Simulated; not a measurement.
Basis-set extrapolation for `[CH2]1C[S][AlH]1` (PBE0-D4/def2-TZVP geometry, frozen core). Multiplicity 1, RHF reference.

```csv
,def2-TZVPP,def2-QZVPP
HF,-718.159979,-718.181569
MP2 correlation,-0.591979,-0.635012
CCSD(T) correlation,-0.662928,not run
```

Energies in hartree. Use E(X) = E(∞) + A·exp(−7.88·√X) for Hartree–Fock and E(X) = E(∞) + B·X^(−2.97) for correlation, with X = 3 and 4, and add CCSD(T) minus MP2 of the smaller set to the MP2 limit.

Question: What is the CCSD(T) energy at the basis-set limit?

Answer: HF limit: -718.181569 + (-0.021590) × 0.13774 = -718.18454. MP2 limit: -0.635012 + (-0.043033) × 0.74074 = -0.66689. Higher-order term: -0.662928 − (-0.591979) = -0.07095. Total: -718.92238 hartree, 62.4 kcal/mol below CCSD(T)/def2-TZVPP.

Wall times of runs on this molecule (9 atoms): PBE0-D4/def2-TZVPP single point, 4.2 s; PBE0-D4/def2-TZVP vibrational analysis, 3.3 min. They ran on 2 threads of AMD EPYC 7R13. The hosts were shared, and the program was a development build.
